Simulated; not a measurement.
A made-up structure of CH4B2Cl (charge -1), singlet:

B1  (-0.319, 1.350, -0.212)
B2  (-0.144, -0.286, -0.386)
C3  (0.486, -1.106, 0.633)
Cl4  (-0.776, -1.131, -1.951)
H5  (-0.828, 2.111, -1.010)
H6  (0.087, 1.893, 0.796)
H7  (0.213, -1.150, -1.055)
H8  (0.635, -2.186, 0.584)
(Å)

It is relaxed with PBE-D4/def2-SVPD and then PBE0-D4/def2-TZVPD. Atoms count as bonded within 1.22 times the sum of their covalent radii (H–H: 0.88 Å). The end point is not checked to be a true minimum.

Task: Does its bonding change? (Judge from chemistry; the calculation decides.)

Result: The calculation gives: Yes. Formed: C3–H7; broken: B2–H7, Cl4–H7.

Where it ends: The first stage lowers the energy by 5.39 eV in 24 steps. It ends as CH₄B₂Cl ([BH2][B]([CH2])[Cl]), total charge -1:
```
8
angstrom
B -0.2565 1.3234 -0.1959
B -0.2654 -0.2320 -0.7596
C 0.2985 -1.3308 0.0019
Cl -1.0283 -0.6088 -2.4452
H -0.7022 2.2999 -0.7631
H 0.2337 1.5650 0.8893
H 0.3273 -2.3771 -0.3082
H 0.7458 -1.1435 0.9782
```

Labels in which every atom is bracketed show which atoms are joined, not bond orders.

For scale, one of the runs: PBE0-D4/def2-TZVPD relaxation, 193 basis functions, launched by `dft run in.yaml --threads 2 --pin off --events-out ev --progress --plain --max-ram 4352MiB`. The run took about 40 s on 2 CPU threads of an Arm Neoverse V2 (shared host).
